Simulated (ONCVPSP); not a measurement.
## Logarithmic derivatives: scandium, ONCV

ONCVPSP 4.0.1 input, shortened (lines: element, Z, core and valence counts, functional; n l f; lmax; l rc ep ncon nbas qcut; lloc lpopt rc5 dvloc0; l nproj debl; icmod fcfact rcfact), PBE, scalar-relativistic:

```
  Sc 21.00    5    2        4      upf
    1    0    2.00
    2    0    2.00
    2    1    6.00
    3    0    2.00
    3    1    6.00
    3    2    2.00
    4    0    1.00
    3
    0    3.25    0.00    4    7    2.00
    1    2.50    0.11    4    7    2.70
    2    1.65    0.00    4    9   11.50
    3    3.20    0.19    4    7    3.70
    2    5    1.65    0.00
    0    2    1.20
    1    2    1.60
    2    0    1.10
    3    1    2.40
    3    5.25    1.80
```

The phase is arctan(r·R′/R) of the radial function R(r), unwrapped; energies in Ha, scanned from -2 to 5 Ha. A pole is an energy at which the radial function vanishes at the test radius. The pseudo phase is shifted by a multiple of π to meet the all-electron one at the reference energy, and phase errors are pseudo minus all-electron; the curves can meet again beyond the range given. Levels narrower than the energy grid can be missing from the lists of poles. n/a: not evaluated, since a narrow level or a reset projector energy made the automatic matching unsafe.

Task: For each channel, where are the poles, and over which energies does the pseudopotential scatter like the atom?

Result:

| channel | radius (bohr) | reference energy (Ha) | poles, all-electron | poles, pseudo | unbroken range about the reference energy with phases within 0.05 rad | phase error 1 Ha above the reference energy (rad) |
| --- | --- | --- | --- | --- | --- | --- |
| s | 3.30 | -0.13 | 0.52, 3.11 | 0.51, 2.26, 3.81 | n/a | n/a |
| p | 2.53 | 0.11 | -1.07, 2.05 | 0.54, 2.06 | -0.4 to 0.3 | -3.131 |
| d | 1.68 | -0.05 | 0.88 | 0.93 | below 1.7 | +0.015 |
| f | 3.24 | 0.19 | 1.50, 3.66 | 1.43, 1.81 | below 1.5 | +0.000 |

Note: ghosts flagged at negative energy: s at -110.2 eV; GHOST(+) flagged for p at 15.2 eV, f at 43.6 eV, s at 66.5 eV, p at 404.7 eV. A true bound ghost makes a file unfit for plane-wave use.

Phases in the d channel:

| E (Ha) | all-electron | pseudo |
| --- | --- | --- |
| -1.98 | 1.119 | 1.125 |
| -1.80 | 1.082 | 1.089 |
| -1.62 | 1.036 | 1.043 |
| -1.44 | 0.977 | 0.985 |
| -1.26 | 0.898 | 0.908 |
| -1.08 | 0.789 | 0.800 |
| -0.90 | 0.631 | 0.643 |
| -0.72 | 0.394 | 0.407 |
| -0.54 | 0.049 | 0.060 |
| -0.36 | -0.372 | -0.367 |
| -0.18 | -0.754 | -0.753 |
| 0.00 | -1.028 | -1.028 |
| 0.18 | -1.214 | -1.212 |
| 0.36 | -1.343 | -1.339 |
| 0.54 | -1.439 | -1.432 |
| 0.72 | -1.514 | -1.503 |
| 0.90 | -1.576 | -1.562 |
| 1.08 | -1.632 | -1.613 |
| 1.26 | -1.684 | -1.659 |
| 1.44 | -1.736 | -1.702 |
| 1.62 | -1.790 | -1.745 |
| 1.80 | -1.850 | -1.790 |
| 1.98 | -1.921 | -1.839 |
| 2.16 | -2.008 | -1.893 |
| 2.34 | -2.122 | -1.957 |
| 2.52 | -2.279 | -2.035 |
| 2.70 | -2.504 | -2.135 |
| 2.88 | -2.820 | -2.267 |
| 3.06 | -3.207 | -2.445 |
| 3.24 | -3.575 | -2.688 |
| 3.42 | -3.855 | -2.996 |
| 3.60 | -4.049 | -3.332 |
| 3.78 | -4.184 | -3.631 |
| 3.96 | -4.280 | -3.862 |
| 4.14 | -4.352 | -4.030 |
| 4.32 | -4.407 | -4.153 |
| 4.50 | -4.452 | -4.244 |
| 4.68 | -4.488 | -4.314 |
| 4.86 | -4.519 | -4.369 |

Run time: the ONCVPSP run behind this needed 3 s of wall time on one thread (processor not recorded).
